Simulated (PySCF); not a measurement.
## Small edits and their spectra

Starting compound: `InChI=1S/C7H12OSi/c1-4-8-6-5-7(2)9-3/h4-6H,1-2,9H2,3H3/b6-5+`.

1H NMR (400 MHz, computed): δ 6.70 (d, 1H), 6.58 (m, 1H), 6.35 (d, 1H), 6.03 (br s, 1H), 5.48 (br s, 1H), 4.87 (m, 1H), 4.50 (q, 2H), 4.47 (m, 1H), 0.27 (t, 3H). 13C{1H} NMR (computed): δ 157.5 (CH), 154.7 (CH), 145.6 (C), 133.8 (CH2), 123.6 (CH), 97.2 (CH2), -9.8 (CH3).

All values are calculated (PySCF): geometry: GFN2-xTB, shieldings: GIAO PBE0/pcSseg-1. Averaged over atoms made equivalent by symmetry, fast rotation or ring inversion, non-relativistic, in vacuum, one computed conformer.

Scale: 1H (σref 31.72) and 13C (σref 186.93) vs TMS (reference shieldings calculated alike). Where no couplings were computed, multiplicities follow the n + 1 count of equivalent neighbours, and m marks all less simple cases (inequivalent or close neighbours, rings, F or P nearby). Shifts are as computed. Against solution values, carbons near 30 ppm lie about +3 ppm off and those near 130 ppm about +5 ppm; carbons on Cl a further +6 ppm. Of 1309 compounds with measured shifts, 239 miss one by over three times the rms of a fit or turn the order of signals round; such compounds aren't used in these exercises. Carbons bonded to Cl come out too deshielded.

**Question.** What are the spectra after this edit: ring closed by a new C-C bond, giving `C=COC1=CC(=C)[SiH2]C1`?

**Answer.** 1H NMR (400 MHz, computed): δ 6.88 (m, 1H), 5.99 (br s, 1H), 5.76 (s, 1H), 5.38 (br s, 1H), 5.02 (m, 1H), 4.66 (m, 1H), 4.56 (m, 2H), 1.98 (m, 2H). 13C{1H} NMR (computed): δ 172.0 (C), 154.3 (CH), 150.3 (C), 126.9 (CH2), 117.6 (CH), 100.1 (CH2), 17.8 (CH2).

**Question.** What are the spectra after this edit: H on C replaced by Cl, giving `C=CO/C=C(\Cl)C(=C)[SiH2]C`?

**Answer.** 1H NMR (400 MHz, computed): δ 7.04 (s, 1H), 6.68 (m, 1H), 6.04 (br s, 1H), 5.44 (br s, 1H), 5.06 (m, 1H), 4.60 (m, 1H), 4.48 (q, 2H), 0.44 (t, 3H). 13C{1H} NMR (computed): δ 156.8 (CH), 152.7 (C), 145.0 (CH), 127.4 (C), 126.3 (CH2), 99.0 (CH2), -1.9 (CH3).

**Question.** What are the spectra after this edit: terminal C group replaced by H, giving `C=CO/C=C/C(=C)[SiH3]`?

**Answer.** 1H NMR (400 MHz, computed): δ 6.63 (d, 1H), 6.59 (m, 1H), 6.37 (d, 1H), 6.06 (br s, 1H), 5.70 (br s, 1H), 4.89 (m, 1H), 4.50 (m, 1H), 4.19 (s, 3H). 13C{1H} NMR (computed): δ 157.4 (CH), 155.7 (CH), 142.6 (C), 137.0 (CH2), 123.5 (CH), 97.6 (CH2).

**Question.** What are the spectra after this edit: ring closed by a new Si-C bond, giving `C=COC1=CC(=C)[Si@H]1C`?

**Answer.** 1H NMR (400 MHz, computed): δ 7.09 (m, 1H), 6.56 (s, 1H), 5.58 (br s, 1H), 5.29 (m, 1H), 5.09 (br s, 1H), 4.98 (m, 1H), 4.68 (m, 1H), 0.49 (d, 3H). 13C{1H} NMR (computed): δ 179.1 (C), 153.3 (CH), 152.3 (C), 132.2 (CH), 116.0 (CH2), 100.0 (CH2), -2.9 (CH3).

**Question.** What are the spectra after this edit: ring closed by a new C-C bond, giving `C=C([SiH2]C)c1ccoc1`?

**Answer.** 1H NMR (400 MHz, computed): δ 7.81 (m, 1H), 7.49 (m, 1H), 6.71 (m, 1H), 6.45 (br s, 1H), 5.90 (br s, 1H), 4.64 (q, 2H), 0.26 (t, 3H). 13C{1H} NMR (computed): δ 148.1 (CH), 144.9 (C), 142.6 (CH), 134.9 (C), 132.3 (CH2), 117.5 (CH), -6.0 (CH3).

Timing: 6 timed runs behind this (PBE0/pcSseg-1 NMR shielding; inputs of 18 to 21 atoms) needed 51 s to 2.1 min of wall time each (median 82 s), on one thread of Arm Neoverse N1 or Arm Neoverse V2. The hosts were shared with other jobs.
